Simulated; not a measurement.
Reaction (cleavage of the B–Si bond): `B[Si](Cl)(Cl)Cl` + `NCS` → `BNCS` + `Cl[SiH](Cl)Cl`

Gas-phase electronic energies from the program, PBE0-D4/def2-TZVP geometries. CBS: MP2 limit from def2 TZ/QZ plus the TZ coupled-cluster correction, frozen cores. This one scheme is used for every species. Functionals use def2-TZVPP. B3LYP here is the variant with VWN-RPA as its local correlation; programs differ in this. HSE06 is defined as in plane-wave codes. Each species was taken in one conformer, which may not be the lowest.

`B[Si](Cl)(Cl)Cl`:

```xyz
7

B    -1.029   -0.744   -0.146
Si    0.619    0.366    0.058
Cl    1.984   -0.404    1.365
Cl   -0.089    2.138    0.808
Cl    1.593    0.737   -1.697
H    -1.416   -1.405    0.767
H    -1.662   -0.688   -1.155
```

`NCS`:

Cartesian coordinates in Å:
```
N -0.058 -1.061 -0.410
C -0.370 0.321 -0.125
S -0.156 0.740 1.623
H -0.259 -1.276 -1.380
H 0.923 -1.251 -0.247
H -1.432 0.487 -0.322
H 0.189 1.063 -0.708
H 1.164 0.978 1.568
```

`BNCS`:

Z-matrix (Å, degrees):
```
C
N 1 1.434
S 1 1.820 2 115.2
H 1 1.090 2 108.4 3 -117.6
H 1 1.091 2 111.6 3 123.5
B 2 1.387 1 126.2 3 112.2
H 2 1.009 1 114.0 3 -65.4
H 3 1.342 1 96.8 2 80.7
H 6 1.198 2 118.6 1 1.0
H 6 1.195 2 118.8 1 -179.5
```

`Cl[SiH](Cl)Cl`:

Z-matrix (Å, degrees):
```
Si
Cl 1 2.030
Cl 1 2.030 2 109.5
Cl 1 2.030 2 109.5 3 -120.1
H 1 1.469 2 109.4 3 120.0
```

| level | ΔE (kcal/mol) | difference from CCSD(T)/CBS |
| --- | --- | --- |
| LDA (SPW92) | -45.5 | -3.5 |
| PBE-D4 | -41.4 | 0.6 |
| revPBE-D4 | -40.3 | 1.7 |
| BLYP-D4 | -42.3 | -0.3 |
| r2SCAN-D4 | -42.5 | -0.5 |
| PBE0-D4 | -41.3 | 0.7 |
| B3LYP-D4 | -42.5 | -0.5 |
| r2SCANh-D4 | -42.5 | -0.5 |
| r2SCAN0-D4 | -42.4 | -0.4 |
| HSE06-D4 | -41.4 | 0.6 |
| CAM-B3LYP-D4 | -43.8 | -1.8 |
| ωB97X-V | -41.5 | 0.5 |
| ωB97M-V | -43.1 | -1.1 |
| B2PLYP | -43.5 | -1.5 |
| PBE-QIDH | -42.5 | -0.5 |
| PBE | -41.8 | 0.2 |
| r2SCAN | -42.6 | -0.6 |
| PBE0 | -41.7 | 0.3 |
| r2SCANh | -42.6 | -0.6 |
| r2SCAN0 | -42.6 | -0.6 |
| HSE06 | -41.7 | 0.3 |
| BHLYP | -43.2 | -1.2 |
| CAM-B3LYP | -44.3 | -2.3 |
| LC-ωPBE | -42.1 | -0.1 |
| RPA@PBE/def2-TZVPP | -42.1 | -0.1 |
| HF/def2-SVP | -43.2 | -1.2 |
| MP2/def2-SVP | -47.8 | -5.8 |
| CCSD/def2-SVP | -46.0 | -4.0 |
| CCSD(T)/def2-SVP | -46.6 | -4.6 |
| HF/def2-TZVPP | -41.3 | 0.7 |
| MP2/def2-TZVPP | -43.8 | -1.8 |
| SCS-MP2/def2-TZVPP | -43.2 | -1.2 |
| CCSD/def2-TZVPP | -42.1 | -0.1 |
| CCSD(T)/def2-TZVPP | -42.5 | -0.5 |
| HF/def2-QZVPP | -41.5 | 0.5 |
| MP2/def2-QZVPP | -43.6 | -1.6 |
| SCS-MP2/def2-QZVPP | -43.0 | -1.0 |
| HF/CBS(def2) | -41.5 | 0.5 |
| MP2/CBS(def2) | -43.3 | -1.3 |
| CCSD/CBS(def2) | -41.6 | 0.4 |
| CCSD(T)/CBS | -42.0 | 0 |

Largest T1 diagnostic among the species: 0.013.

In def2-TZVPP, CCSD(T) changes the Hartree–Fock value by −1.2 kcal/mol (the triples alone add −0.4 kcal/mol) and MP2 changes it by −2.5 kcal/mol. Leaving LDA and LC-ωPBE aside and taking each functional with its dispersion term where it has one, the values spread over 3.5 kcal/mol, from CAM-B3LYP-D4 to revPBE-D4. LDA lies −3.7 kcal/mol from PBE without D4.

CCSD(T)/CBS has its own doubt, a few kJ/mol and more with outer-core shells, so smaller differences from it don't rank the levels.

Wall-clock times of runs on species here (5 to 10 atoms): revPBE-D4/def2-TZVPP single point (4 runs), 0.9 to 3 s each on 2 to 4 threads; LC-wPBE/def2-TZVPP single point (4 runs), 1.2 to 3.1 s each on 2 to 4 threads; B3LYP-D4/def2-TZVPP single point (4 runs), 2.1 to 6.5 s each on 2 to 4 threads; wB97X-V/def2-TZVPP single point (4 runs), 3.7 to 10 s each on 2 to 4 threads; CCSD(T)/def2-QZVPP single point, 7.5 s on one NVIDIA H100 GPU, with 2 threads; PBE0-D4/def2-TZVP vibrational analysis (4 runs), 30 s to 2.9 min each on 2 to 4 threads. They ran on various Arm Neoverse and Intel Xeon processors (where recorded). Some hosts and some GPUs were shared, so the times are rough. The program was a development build.
